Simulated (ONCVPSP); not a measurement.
Building the ONCV potential for Tl (Z = 81) (LDA (Perdew-Wang 92), scalar-relativistic).

Tl, optimised norm-conserving Vanderbilt (ONCV), made with ONCVPSP 4.0.1 (LDA (Perdew-Wang 92), scalar-relativistic). Core [Xe] 4f14, reference 5d10 6s1 (charge +2). Waves: 6s: rc 2.10 bohr, ncon 4, nbas 8, qcut 3.1 1/bohr, 2 projectors, debl 3.8 Ha; p scattering state at 0.4 Ha: rc 1.65 bohr, ncon 3, nbas 7, qcut 5.1 1/bohr, 1 projector; 5d: rc 1.25 bohr, ncon 4, nbas 7, qcut 6.5 1/bohr, local. Local part: the d channel. Core correction: Teter function fitted to the true core (icmod 2), fcfact 0.75.

**Question.** Does the generator finish with these settings?

**Answer.** No. ONCVPSP 4.0.1 stopped with "ERROR pspot: first pseudo wave function has node, program will stop": the optimised pseudo-wave of the first projector has a node, so the radial equation cannot be inverted for a potential. It happened in the p channel.

The ONCVPSP run behind this lasted 0.58 s of wall time on one thread (processor not recorded).
